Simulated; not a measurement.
Results of a calculation; reference values are marked as such.
All-electron atom: W2+ in [Xe] 4f14 5d4. Code: a radial shooting solver on a logarithmic mesh with Libxc functionals. Model: Dirac Kohn-Sham, RPBE, spin-unpolarised, spherical densities, finite nucleus; open shells fill j = l - 1/2 first; Fermi nuclear charge, rms radius 5.3658 fm.

Unscreened Slater integrals over Kohn-Sham orbitals (cm^-1). Large and small components are both included. Empty in this configuration: 5d5/2.

F0(5d3/2,5d3/2): 107400
F2(5d3/2,5d3/2): 55060
F0(5d3/2,4f7/2): 139860
F2(5d3/2,4f7/2): 31825
G3(5d3/2,4f7/2): 10750
G5(5d3/2,4f7/2): 8315.9
F0(5d3/2,4f5/2): 140060
F2(5d3/2,4f5/2): 31331
G1(5d3/2,4f5/2): 12099
G3(5d3/2,4f5/2): 10405
F0(5d3/2,5p3/2): 124530
F2(5d3/2,5p3/2): 60384
G1(5d3/2,5p3/2): 72483
G3(5d3/2,5p3/2): 44471
F0(5d3/2,5d5/2): 105680
F2(5d3/2,5d5/2): 54114
G2(5d3/2,5d5/2): 54065
G4(5d3/2,5d5/2): 35389
F0(4f7/2,4f7/2): 330930
F2(4f7/2,4f7/2): 159550
F4(4f7/2,4f7/2): 100570
F6(4f7/2,4f7/2): 72493
F0(4f7/2,4f5/2): 333470
F2(4f7/2,4f5/2): 160820
F4(4f7/2,4f5/2): 101390
G2(4f7/2,4f5/2): 160200
G4(4f7/2,4f5/2): 101020
G6(4f7/2,4f5/2): 72820
F0(4f7/2,5p3/2): 189450
F2(4f7/2,5p3/2): 59382
G2(4f7/2,5p3/2): 25920
G4(4f7/2,5p3/2): 20900
F0(4f7/2,5d5/2): 135880
F2(4f7/2,5d5/2): 29894
F4(4f7/2,5d5/2): 13819
G1(4f7/2,5d5/2): 11443
G3(4f7/2,5d5/2): 9852.5
G5(4f7/2,5d5/2): 7644.7
F0(4f5/2,4f5/2): 336060
F2(4f5/2,4f5/2): 162150
F4(4f5/2,4f5/2): 102240
F0(4f5/2,5p3/2): 189920
F2(4f5/2,5p3/2): 58718
G2(4f5/2,5p3/2): 25084
G4(4f5/2,5p3/2): 20329
F0(4f5/2,5d5/2): 136070
F2(4f5/2,5d5/2): 29421
F4(4f5/2,5d5/2): 13503
G1(4f5/2,5d5/2): 10937
G3(4f5/2,5d5/2): 9511.8
G5(4f5/2,5d5/2): 7401.3
F0(5p3/2,5p3/2): 154330
F2(5p3/2,5p3/2): 83073
F0(5p3/2,5d5/2): 121780
F2(5p3/2,5d5/2): 58080
G1(5p3/2,5d5/2): 68487
G3(5p3/2,5d5/2): 42024
F0(5d5/2,5d5/2): 104040
F2(5d5/2,5d5/2): 53289
F4(5d5/2,5d5/2): 34863

Time and hardware: the run behind this took 0.24 s (wall time) on one thread (processor not recorded).
